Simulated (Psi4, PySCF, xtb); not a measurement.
Interaction energy of ClF ··· H3B (SMILES FCl and B). Monomers: optimised at B3LYP-D3(BJ) (def2-TZVP), held rigid. Orientation: a higher rigid-body minimum at GFN2-xTB (searched outside a hard wall at short contacts). Only R, the distance of the centres of mass, is varied, so the lowest point isn't the relaxed dimer. The shortest distances reach bonding range, where SAPT0 and rigid monomers are unreliable.

Geometry at R = 2.59 Å (first 2 atoms: monomer A):
```
6

F      0.8205     0.0000     0.0000
Cl    -0.8205     0.0000     0.0000
B     -1.7892    -1.8204    -1.0063
H     -1.7923    -1.2891    -2.0703
H     -0.8848    -2.5285    -0.6978
H     -2.6904    -1.6437    -0.2507
```

Levels: RKS-B3LYP/6-31G* = restricted B3LYP/6-31G*, spherical d, no counterpoise correction in PySCF 2.14.0; RKS-B3LYP/6-311+G** = restricted B3LYP/6-311+G**, spherical d, no counterpoise correction run with PySCF; GFN1-xTB (xtb); CCSD(T)/aug-cc-pVDZ = DF-CCSD(T)/aug-cc-pVDZ, frozen core, counterpoise-corrected (Psi4).

Interaction energies in kcal/mol; the last columns give the difference from CCSD(T):

```
R / Å  RKS-B3LYP/6-31G*  RKS-B3LYP/6-311+G**  GFN1-xTB  CCSD(T)/aug-cc-pVDZ  RKS-B3LYP/6-31G* − CCSD(T)/aug-cc-pVDZ  RKS-B3LYP/6-311+G** − CCSD(T)/aug-cc-pVDZ  GFN1-xTB − CCSD(T)/aug-cc-pVDZ
-----  ----------------  -------------------  --------  -------------------  --------------------------------------  -----------------------------------------  ------------------------------
1.99              24.06                23.89      9.32                32.39                                   -8.33                                      -8.50                          -23.07
2.20               7.07                 7.74     -7.27                12.64                                   -5.57                                      -4.90                          -19.92
2.38               1.42                 2.47    -10.68                 5.45                                   -4.03                                      -2.99                          -16.14
2.59              -1.12                 0.07     -9.72                 1.60                                   -2.72                                      -1.53                          -11.32
2.78              -1.82                -0.66     -7.35                 0.02                                   -1.84                                      -0.68                           -7.36
2.97              -1.85                -0.81     -5.07                -0.68                                   -1.17                                      -0.13                           -4.39
3.31              -1.33                -0.60     -2.28                -0.96                                   -0.37                                       0.36                           -1.33
3.60              -0.81                -0.34     -1.10                -0.80                                   -0.01                                       0.47                           -0.30
4.08              -0.24                -0.03     -0.41                -0.45                                    0.20                                       0.41                            0.04
4.81               0.03                 0.08     -0.18                -0.13                                    0.16                                       0.21                           -0.04
5.75               0.04                 0.03     -0.07                -0.02                                    0.06                                       0.05                           -0.06
7.09               0.02                 0.01     -0.02                 0.01                                    0.01                                       0.00                           -0.03
```

RKS-B3LYP/6-31G* is furthest from CCSD(T)/aug-cc-pVDZ at 1.99 (-8.33 kcal/mol, below); its mean absolute difference over the points is 2.04 kcal/mol.

RKS-B3LYP/6-311+G** is furthest from CCSD(T)/aug-cc-pVDZ at 1.99 (-8.50 kcal/mol, below); its mean absolute difference over the points is 1.68 kcal/mol.

GFN1-xTB is furthest from CCSD(T)/aug-cc-pVDZ at 1.99 (-23.07 kcal/mol, below); its mean absolute difference over the points is 7.00 kcal/mol.
